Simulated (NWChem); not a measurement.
System: Ga2H4Cl2; SMILES of its parts [Cl][GaH2].[Cl][GaH2]

The following NWChem deck was run.

```
start job
memory heap 200 mb stack 900 mb global 1100 mb
geometry units angstroms noautoz
  Ga     0.000000    -1.692446     0.000000
  Ga     0.000000     1.692446     0.000000
  Cl     1.697150     0.000000     0.000000
  H      0.000000    -2.301006     1.441894
  H      0.000000    -2.301006    -1.441894
  Cl    -1.697150     0.000000     0.000000
  H      0.000000     2.301006     1.441894
  H      0.000000     2.301006    -1.441894
end
basis spherical
  Ga library def2-svp
  Cl library def2-svp
  H library def2-svp
end
dft
  xc becke88 perdew86
  iterations 150
  mulliken
end
task dft energy
```

Coordinates come from a PBE-D3(BJ)/def2-SVP optimisation.

Task: Give the results of this calculation. (BP86/def2-SVP.) Quantities: energy (Ha); highest occupied level (eV); orbital gap (eV).

Result: 
```yaml
energy (Ha): -4772.45
highest occupied level (eV): -7.20
orbital gap (eV): 5.46
```
